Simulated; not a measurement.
Reactions of BCl$_{3}$H$_{2}$Si (`B[Si](Cl)(Cl)Cl`).

Computed with an electronic-structure code on PBE0-D4/def2-TZVP structures; ΔE is electronic, products minus reactants. CBS: MP2 limit from def2 TZ/QZ plus the TZ coupled-cluster correction, frozen cores. This one scheme is used for every species. For Br, Ge outer-core shells are correlated without core-valence functions, which leaves a few kJ/mol of doubt a bond. Scalar relativity is left out up to krypton. One conformer a species, not always the lowest.

**Question.** Order these by ΔE at CCSD(T)/CBS, lowest first. (Best estimate.)
A. `B[Si](Cl)(Cl)Cl` + H–F → `F[Si](Cl)(Cl)Cl` + BH₃
B. `B[Si](Cl)(Cl)Cl` + `C=CCC(F)Cl` → `BCC(F)Cl` + `C=C[Si](Cl)(Cl)Cl`
C. `B[Si](Cl)(Cl)Cl` + `N[SiH](F)F` → `F[Si](Cl)(Cl)Cl` + `B[SiH](N)F`
D. `B[Si](Cl)(Cl)Cl` + `CNC` → `BN(C)C` + `Cl[SiH](Cl)Cl`
E. `B[Si](Cl)(Cl)Cl` + `[CH3][GeH]([OH])[Cl]` → `[BH2][GeH]([CH3])[OH]` + `Cl[Si](Cl)(Cl)Cl`
F. `B[Si](Cl)(Cl)Cl` + `Cl[CH]([GeH3])Br` → `B[CH]([GeH3])Br` + `Cl[Si](Cl)(Cl)Cl`
G. `B[Si](Cl)(Cl)Cl` + `COCN` → `BNCOC` + `Cl[SiH](Cl)Cl`

**Answer.** F (-205.3 kJ/mol), D (-181.0 kJ/mol), G (-162.5 kJ/mol), A (-147.3 kJ/mol), B (-65.9 kJ/mol), E (0.0 kJ/mol), C (+31.3 kJ/mol).

Largest T1 diagnostic: 0.012, for `BN(C)C`.

Wall-clock times of runs on species here (2 to 13 atoms): PBE0-D4/def2-TZVP relaxation (19 runs), 0.76 to 45 s each; PBE0-D4/def2-TZVP vibrational analysis (15 runs), 1.2 s to 5 min each. They ran on 2 to 4 threads of various AMD EPYC, Arm Neoverse and Intel Xeon processors (where recorded). Some hosts were shared, and the program was a development build.
